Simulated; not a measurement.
Reactions of `NBCBr`.

Program: an electronic-structure code. Geometries: PBE0-D4/def2-TZVP. ΔE: electronic, gas phase. CCSD(T)/CBS is the MP2 limit (def2-TZVPP, def2-QZVPP) plus CCSD(T) − MP2 in def2-TZVPP, frozen cores. This one scheme is used for every species. Triplets are unrestricted, without spin–orbit coupling. Elements past krypton have def2 core potentials. For Br, In, Se outer-core shells are correlated without core-valence functions, which leaves a few kJ/mol of doubt a bond. Scalar relativity is left out up to krypton. Each species was taken in one conformer, which may not be the lowest. Close contacts that the SMILES don't draw, and that count in the energies: Br···B 2.47 Å in `CBCBr`; Br···B 2.29 Å in `[SiH3]BCBr`.

| reaction | CCSD/CBS(def2) (kJ/mol) |
| --- | --- |
| `NBCBr` + `C[NH][In]([F])[F]` → `CNBCBr` + `[NH2][In]([F])[F]` | -3 |
| `NBCBr` + H₂Se → `NB[SeH]` + `CBr` | -46 |
| `NBCBr` + CH₄ → `CBCBr` + NH₃ | 140 |
| `NBCBr` → `NBBr` + `[CH2]` (triplet) | 340 |
| `NBCBr` + CH₃NH₂ → `CNBCBr` + NH₃ | -1 |
| `NBCBr` + `CCN` → `CCNBN` + `CBr` | -81 |
| `NBCBr` + H₂ → `CBN` + HBr | -69 |
| `NBCBr` + `FC[SiH3]` → `FC[SiH2]CBr` + `BN` | 16 |
| `NBCBr` + H₂O → `OBCBr` + NH₃ | 7 |
| `NBCBr` + SiH₄ → `[SiH3]BCBr` + NH₃ | 154 |

Question: Give the CCSD(T)/CBS values in the same order. (Estimate.)

Answer: Computed: -3, -46, 139, 352, -2, -79, -64, 15, 8, 149 kJ/mol.

Largest T1 diagnostic: 0.016, for `[NH2][In]([F])[F]`.

Wall times of runs on species here (2 to 14 atoms): PBE0-D4/def2-TZVPP single point (25 runs), 0.05 to 6 s each; PBE0-D4/def2-TZVP vibrational analysis (21 runs), 0.15 s to 2.3 min each. They ran on 2 to 4 threads of various AMD EPYC and Arm Neoverse processors (where recorded). Some hosts were shared with other jobs. The program was a development build.
